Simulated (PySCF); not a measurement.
# MP2, SCS-MP2 and SOS-MP2 from spin components

System: C₂H₃O₃, charge -1, singlet, geometry from GFN2-xTB (a state made from the parent by changing its charge). Level: MP2/6-311G** (PySCF). Sums are taken with unrounded values, so a last digit can differ.

Input for PySCF:
```python
from pyscf import gto, scf, mp

mol = gto.Mole()
mol.atom = '''
    C    -1.765897   -0.112000   -0.027437
    O    -0.537358   -0.742335   -0.169763
    C     0.667617    0.100549    0.023638
    O     1.687939   -0.546109   -0.122634
    O     0.459777    1.274478    0.290957
    H    -1.605369    0.947152    0.214123
    H    -2.344848   -0.581881    0.781194
    H    -2.342963   -0.184827   -0.961004
'''
mol.basis = '6-311g**'
mol.charge = -1
mol.spin = 0
mol.verbose = 3
mol.build()

mf = scf.RHF(mol)
mf.kernel()

pt = mp.MP2(mf)
pt.kernel()
print('E(MP2) = %.10f' % pt.e_tot)
```

It gave an SCF energy of -302.181441 Eh, a same-spin correlation energy of -0.244782 Eh and an opposite-spin one of -0.722492 Eh.

Q: Work out the MP2, SCS-MP2 (6/5 and 1/3) and SOS-MP2 (1.3 and 0) correlation and total energies.

A: MP2: -0.722492 + (-0.244782) = -0.967273 Eh, total -303.148714 Eh, as the program printed. SCS-MP2: 1.2 × (-0.722492) + (-0.244782)/3 = -0.948584 Eh, total -303.130025 Eh. SOS-MP2: 1.3 × (-0.722492) = -0.939239 Eh, total -303.120680 Eh. Opposite spins carry 75 % of the MP2 correlation; same-spin pairs are already kept apart by exchange.
